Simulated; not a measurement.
Someone proposes this structure and relaxes it. Isotetrasilane (intended: SMILES [SiH3][SiH]([SiH3])[SiH3]), torsions set: Si1-Si2-Si3-H9 = 180 deg, Si1-Si2-Si4-H12 = 0 deg.

```xyz
14

Si    -0.0016     2.0900    -0.7694
Si     0.0479     0.1562     0.5269
Si     1.9192    -1.1542     0.0773
Si    -1.9501    -1.0277     0.4082
H      1.2170     2.8956    -0.6709
H     -0.1565     1.7471    -2.1857
H     -1.1113     2.9882    -0.4398
H      0.1858     0.6045     1.9347
H      1.9786    -2.3795     0.8785
H      3.1454    -0.4089     0.3742
H      2.0211    -1.5732    -1.3226
H     -2.9543    -0.4022    -0.4555
H     -1.7826    -2.3951    -0.0927
H     -2.5585    -1.1410     1.7364
```
Charge 0, spin multiplicity 1.

What does the optimisation end at, by PBE0-D3(BJ)/def2-TZVP, restricted?

After 25 energy evaluations the energy has fallen by 3.33 kcal/mol and the intended bonds are there. The end point (C3v): minimum. The set torsions now read -179, -60°.

Final geometry:
```xyz
14

Si     0.0407     2.0014    -0.9302
Si     0.0284     0.2536     0.6213
Si     1.8817    -1.1252     0.2656
Si    -1.9351    -0.9913     0.3840
H      1.2897     2.8015    -0.8155
H     -0.0364     1.4351    -2.3040
H     -1.1254     2.9012    -0.7208
H      0.0916     0.8182     2.0015
H      1.8890    -2.2586     1.2292
H      3.1469    -0.3577     0.4190
H      1.8242    -1.6758    -1.1154
H     -3.1319    -0.1366     0.6085
H     -1.9986    -1.5454    -0.9953
H     -1.9646    -2.1207     1.3518
```

Bonds are judged by distance (1.2 times the sum of covalent radii, 1.32 for bridging hydrogen, 1.5 where pieces are held stiffly; atoms across a flat four-ring of two O, N, S or halogen bridges, and doubly bridged s-block atoms, are not joined).
